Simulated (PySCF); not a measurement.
The vertical singlet excitations below were computed for one of the candidates. Method: PySCF, TDDFT CAM-B3LYP/def2-SVPD, vertical, gas phase, core orbitals frozen in the response. Geometries: GFN2-xTB, one conformer each.

| state | E (eV) | f |
| --- | --- | --- |
| S1 | 5.85 | 0.017 |
| S2 | 6.30 | 0.018 |
| S3 | 6.83 | 0.027 |
| S4 | 7.09 | 0.013 |
| S5 | 7.47 | 0.029 |
| S6 | 7.66 | 0.028 |
| S7 | 7.76 | 0.034 |
| S8 | 7.96 | 0.051 |

Triplets computed (Tamm–Dancoff): 5.70, 6.11, 6.59 eV.

Orbital energies (eV): HOMO-3 -11.22, HOMO-2 -10.68, HOMO-1 -10.33, HOMO -7.60, LUMO 1.28, LUMO+1 1.56, LUMO+2 2.08.

**Question.** Which candidate is it?
A. `N#CC1COC1`
B. `C1CCNC1`
C. `NC1=COC=C1`
D. `n1cocc1C`
E. `C[SiH2]N(C)C`

**Answer.** E. Its S1 lies at 5.85 eV; the nearest of the others has S1 at 6.13 eV. S1 is HOMO→LUMO (65%), HOMO→LUMO+1 (26%). Löwdin shares by element: HOMO nitrogen 55%, carbon 17% or more, silicon 8% (atoms not listed hold the other 21%); LUMO carbon 32%, silicon 25% (atoms not listed hold the other 44%). At the same level the other candidates give, for their lowest levels:
- `Cc1cocn1`: 6.23 eV (f 0.132); 6.52 eV (f 0.003); 6.77 eV (f 0.003); 7.37 eV (f 0.053); 7.48 eV (f 0.006); T1 4.13 eV; HOMO -8.33, LUMO 0.97 eV
- `C1CCNC1`: 6.13 eV (f 0.014); 7.19 eV (f 0.038); 7.36 eV (f 0.001); 7.75 eV (f 0.022); 8.18 eV (f 0.004); T1 5.91 eV; HOMO -8.01, LUMO 1.33 eV
- `Nc1ccoc1`: 5.38 eV (f 0.003); 5.60 eV (f 0.081); 6.22 eV (f 0.001); 6.48 eV (f 0.012); 6.69 eV (f 0.029); T1 3.79 eV; HOMO -7.10, LUMO 1.37 eV
- `N#CC1COC1`: 6.99 eV (f 0.001); 7.46 eV (f 0.000); 7.51 eV (f 0.013); 7.63 eV (f 0.000); 7.94 eV (f 0.011); T1 6.39 eV; HOMO -9.48, LUMO 0.92 eV

Shape of the structure used: `[CH3:1][SiH2:2][N:3]([CH3:4])[CH3:5]`: C1–Si2–N3–C4 -41°.

Run times: 5 timed runs behind this (TDDFT CAM-B3LYP/def2-SVPD; inputs of 11 to 16 atoms) took 18 to 36 s of wall time each (median 22 s), on one thread of Intel Xeon Platinum 8375C (where recorded). Some hosts were shared with other jobs.
